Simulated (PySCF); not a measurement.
Dipole moment (D) of eight silicon and germanium compounds: PBE beside PBE0, computed with PySCF for isolated molecules in the bases named; differences from unrounded values. The eight are the first of their class met in an unordered collection, after screening for sound electronic states; none was chosen by its value, except that the dipole had to exceed 0.05 D. Each molecule has one DFT geometry for both levels.

```json
[
 {"molecule": "Si(H)2(Et)(NH2) (C₂H₉NSi), SMILES CC[SiH2]N", "basis": "def2-TZVP", "PBE0": "0.90", "PBE": "0.93", "difference": "0.02"},
 {"molecule": "C2H9FSi2, SMILES CC[SiH2][SiH2]F", "basis": "def2-TZVP", "PBE0": "1.54", "PBE": "1.48", "difference": "-0.05"},
 {"molecule": "Si(F)(OH)2(NH2) (FH₄NO₂Si), SMILES [Si](O)(O)(F)N", "basis": "def2-TZVP", "PBE0": "1.62", "PBE": "1.57", "difference": "-0.04"},
 {"molecule": "C4H9NSi, SMILES C(C#C)C[SiH2]N", "basis": "def2-TZVP", "PBE0": "1.53", "PBE": "1.56", "difference": "0.03"},
 {"molecule": "Si(Cl)2(H)(NHMe) (CH5Cl2NSi), SMILES CN[SiH](Cl)Cl", "basis": "def2-TZVP", "PBE0": "2.47", "PBE": "2.43", "difference": "-0.04"},
 {"molecule": "C3H10ClNSi, SMILES C[Si@H](N(C)C)Cl", "basis": "def2-TZVP", "PBE0": "2.23", "PBE": "2.19", "difference": "-0.04"},
 {"molecule": "C3H12Si3, SMILES [SiH3]C[C@H]1C[SiH2][SiH2]1", "basis": "def2-TZVP", "PBE0": "0.32", "PBE": "0.29", "difference": "-0.03"},
 {"molecule": "C₂H₇NOSi₂, SMILES N[Si@]1(O)C=C[SiH2]1", "basis": "def2-TZVP", "PBE0": "1.36", "PBE": "1.37", "difference": "0.01"}
]
```

PBE lies below PBE0 in 5 and above it in 3 of the eight; the mean signed difference is -0.02 and the largest -0.05 D.
